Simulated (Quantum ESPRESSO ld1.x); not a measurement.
The run below uses ld1.x (Quantum ESPRESSO 7.5).

```
 &input
    zed=93.0,
    iswitch=1,
    rel=2,
    dft='REVPBE',
    config='[Rn] 5f5',
    rel_dist='average',
    verbosity='high',
    lsmall=.true.,
    prefix='ld1',
    max_out_wfc=37,
    file_charge='ld1.rho',
 /
```

Output (excerpt):

```
     Program LD1 v.7.5 starts

     --------------------------- All-electron run ----------------------------

     dirac relativistic calculation

     atomic number is 93.00
     dft =REVPBE   lsd =0 sic =0 latt =0  beta=0.20 tr2=1.0E-14
     Exchange-correlation= REVPBE
                           (   1   4   4   4   0   0   0)
     mesh =2143 r(mesh) =  99.82319 a.u. xmin = -8.00 dx = 0.00800
     1 Ry =  13.60569312 eV, c = 137.03599908

     n l j   nl                  e(Ry)          e(Ha)          e(eV)
     Spin orbit split results
     1 0 0.5 1S 1( 2.00)   -8742.721510401   -4371.360755200-118950.7859303
     2 0 0.5 2S 1( 2.00)   -1639.999556388    -819.999778194 -22313.3306861
     2 1 0.5 2P 1( 2.00)   -1581.382015285    -790.691007642 -21515.7984102
     2 1 1.5 2P 1( 4.00)   -1284.297771410    -642.148885705 -17473.7613563
     3 0 0.5 3S 1( 2.00)    -415.953005905    -207.976502953  -5659.3289519
     3 1 0.5 3P 1( 2.00)    -389.431058470    -194.715529235  -5298.4794741
     3 1 1.5 3P 1( 4.00)    -320.775726700    -160.387863350  -4364.3760988
     4 0 0.5 4S 1( 2.00)    -107.208464677     -53.604232339  -1458.6454706
     4 1 0.5 4P 1( 2.00)     -95.241760272     -47.620880136  -1295.8301628
     4 1 1.5 4P 1( 4.00)     -77.246741909     -38.623370955  -1050.9954652
     3 2 1.5 3D 1( 4.00)    -279.200954852    -139.600477426  -3798.7225114
     3 2 2.5 3D 1( 6.00)    -265.365259682    -132.682629841  -3610.4782887
     5 0 0.5 5S 1( 2.00)     -24.474183843     -12.237091922   -332.9882348
     5 1 0.5 5P 1( 2.00)     -19.801942990      -9.900971495   -269.4191596
     5 1 1.5 5P 1( 4.00)     -15.497001134      -7.748500567   -210.8474418
     4 2 1.5 4D 1( 4.00)     -58.316412069     -29.158206034   -793.4352066
     4 2 2.5 4D 1( 6.00)     -55.020199432     -27.510099716   -748.5879490
     6 0 0.5 6S 1( 2.00)      -4.406374214      -2.203187107    -59.9517753
     5 2 1.5 5D 1( 4.00)      -8.688779931      -4.344389965   -118.2168734
     5 2 2.5 5D 1( 6.00)      -8.051127147      -4.025563573   -109.5411652
     4 3 2.5 4F 1( 6.00)     -30.130860272     -15.065430136   -409.9512384
     4 3 3.5 4F 1( 8.00)     -29.263887792     -14.631943896   -398.1554769
     6 1 0.5 6P 1( 2.00)      -3.074356928      -1.537178464    -41.8287569
     6 1 1.5 6P 1( 4.00)      -2.396370296      -1.198185148    -32.6042789
     5 3 2.5 5F 1( 2.14)      -1.075893449      -0.537946724    -14.6382761
     5 3 3.5 5F 1( 2.86)      -1.009737511      -0.504868756    -13.7381787
     Averaged results
     1 0     1S 1( 2.00)   -8742.721510401   -4371.360755200-118950.7859303
     2 0     2S 1( 2.00)   -1639.999556388    -819.999778194 -22313.3306861
     2 1     2P 1( 6.00)   -1383.325852701    -691.662926351 -18821.1070410
     3 0     3S 1( 2.00)    -415.953005905    -207.976502953  -5659.3289519
     3 1     3P 1( 6.00)    -343.660837290    -171.830418645  -4675.7438906
     4 0     4S 1( 2.00)    -107.208464677     -53.604232339  -1458.6454706
     4 1     4P 1( 6.00)     -83.245081363     -41.622540682  -1132.6070310
     3 2     3D 1(10.00)    -270.899537750    -135.449768875  -3685.7759778
     5 0     5S 1( 2.00)     -24.474183843     -12.237091922   -332.9882348
     5 1     5P 1( 6.00)     -16.931981753      -8.465990876   -230.3713477
     4 2     4D 1(10.00)     -56.338684486     -28.169342243   -766.5268521
     6 0     6S 1( 2.00)      -4.406374214      -2.203187107    -59.9517753
     5 2     5D 1(10.00)      -8.306188260      -4.153094130   -113.0114485
     4 3     4F 1(14.00)     -29.635447426     -14.817723713   -403.2108032
     6 1     6P 1( 6.00)      -2.622365840      -1.311182920    -35.6791049
     5 3     5F 1( 5.00)      -1.038090056      -0.519045028    -14.1239347

     final scf error:  7.0E-15 reached in  33 iterations

     Etot =  -57758.681222 Ry,  -28879.340611 Ha, -785846.891892 eV

     Ekin =   71328.569356 Ry,   35664.284678 Ha,  970474.625560 eV
     Encl = -149545.317578 Ry,  -74772.658789 Ha,-2034667.698950 eV
     Eh   =   21435.821095 Ry,   10717.910548 Ha,  291649.203663 eV
     Exc  =    -977.754095 Ry,    -488.877047 Ha,  -13303.022165 eV

     normalization and overlap integrals

     s(1S/1S) =  1.000000  <r> =   0.0134  <r2> =    0.0003  r(max) =   0.0079
     LC norm =  0.86899494 + SC norm =  0.13100506 =  1.00000000
     s(2S/2S) =  1.000000  <r> =   0.0555  <r2> =    0.0037  r(max) =   0.0476
     LC norm =  0.96907463 + SC norm =  0.03092537 =  1.00000000
     s(2P/2P) =  1.000000  <r> =   0.0449  <r2> =    0.0026  r(max) =   0.0346
     LC norm =  0.96897138 + SC norm =  0.03102862 =  1.00000000
     s(2P/2P) =  1.000000  <r> =   0.0553  <r2> =    0.0037  r(max) =   0.0429
     LC norm =  0.97389572 + SC norm =  0.02610428 =  1.00000000
     s(3S/3S) =  1.000000  <r> =   0.1447  <r2> =    0.0241  r(max) =   0.1347
     LC norm =  0.98937095 + SC norm =  0.01062905 =  1.00000000
     s(3P/3P) =  1.000000  <r> =   0.1359  <r2> =    0.0217  r(max) =   0.1244
     LC norm =  0.98942507 + SC norm =  0.01057493 =  1.00000000
     s(3P/3P) =  1.000000  <r> =   0.1546  <r2> =    0.0278  r(max) =   0.1425
     LC norm =  0.99087354 + SC norm =  0.00912646 =  1.00000000
     s(4S/4S) =  1.000000  <r> =   0.3143  <r2> =    0.1117  r(max) =   0.2998
     LC norm =  0.99612970 + SC norm =  0.00387030 =  1.00000000
     s(4P/4P) =  1.000000  <r> =   0.3126  <r2> =    0.1113  r(max) =   0.2951
     LC norm =  0.99623482 + SC norm =  0.00376518 =  1.00000000
     s(4P/4P) =  1.000000  <r> =   0.3493  <r2> =    0.1386  r(max) =   0.3300
     LC norm =  0.99679120 + SC norm =  0.00320880 =  1.00000000
     s(3D/3D) =  1.000000  <r> =   0.1332  <r2> =    0.0208  r(max) =   0.1103
     LC norm =  0.99098092 + SC norm =  0.00901908 =  1.00000000
     s(3D/3D) =  1.000000  <r> =   0.1387  <r2> =    0.0224  r(max) =   0.1148
     LC norm =  0.99134051 + SC norm =  0.00865949 =  1.00000000
     s(5S/5S) =  1.000000  <r> =   0.6536  <r2> =    0.4777  r(max) =   0.6209
     LC norm =  0.99874547 + SC norm =  0.00125453 =  1.00000000
     s(5P/5P) =  1.000000  <r> =   0.6795  <r2> =    0.5185  r(max) =   0.6411
     LC norm =  0.99884261 + SC norm =  0.00115739 =  1.00000000
     s(5P/5P) =  1.000000  <r> =   0.7589  <r2> =    0.6465  r(max) =   0.7113
     LC norm =  0.99903614 + SC norm =  0.00096386 =  1.00000000
     s(4D/4D) =  1.000000  <r> =   0.3456  <r2> =    0.1377  r(max) =   0.3171
     LC norm =  0.99700240 + SC norm =  0.00299760 =  1.00000000
     s(4D/4D) =  1.000000  <r> =   0.3566  <r2> =    0.1463  r(max) =   0.3274
     LC norm =  0.99713640 + SC norm =  0.00286360 =  1.00000000
     s(6S/6S) =  1.000000  <r> =   1.4528  <r2> =    2.3582  r(max) =   1.3276
     LC norm =  0.99970169 + SC norm =  0.00029831 =  1.00000000
     s(5D/5D) =  1.000000  <r> =   0.8488  <r2> =    0.8188  r(max) =   0.7644
     LC norm =  0.99923277 + SC norm =  0.00076723 =  1.00000000
     s(5D/5D) =  1.000000  <r> =   0.8772  <r2> =    0.8745  r(max) =   0.7893
     LC norm =  0.99927545 + SC norm =  0.00072455 =  1.00000000
     s(4F/4F) =  1.000000  <r> =   0.3448  <r2> =    0.1392  r(max) =   0.2790
     LC norm =  0.99747858 + SC norm =  0.00252142 =  1.00000000
     s(4F/4F) =  1.000000  <r> =   0.3502  <r2> =    0.1434  r(max) =   0.2835
     LC norm =  0.99753354 + SC norm =  0.00246646 =  1.00000000
     s(6P/6P) =  1.000000  <r> =   1.6278  <r2> =    2.9779  r(max) =   1.4498
     LC norm =  0.99976454 + SC norm =  0.00023546 =  1.00000000
     s(6P/6P) =  1.000000  <r> =   1.8683  <r2> =    3.9249  r(max) =   1.6477
     LC norm =  0.99982201 + SC norm =  0.00017799 =  1.00000000
     s(5F/5F) =  1.000000  <r> =   1.4359  <r2> =    2.5797  r(max) =   1.0196
     LC norm =  0.99969095 + SC norm =  0.00030905 =  1.00000000
     s(5F/5F) =  1.000000  <r> =   1.4862  <r2> =    2.7790  r(max) =   1.0444
     LC norm =  0.99970769 + SC norm =  0.00029231 =  1.00000000

     LC charge = 90.23120700 + SC charge =  0.76879300 = 91.00000000

     ------------------------ End of All-electron run ------------------------
```

Run on one thread of a shared host, so times are rough (Intel(R) Xeon(R) Processor @ 2.60GHz): 0.99 s of CPU time, 2 s wall, 33 iterations on 2143 mesh points.
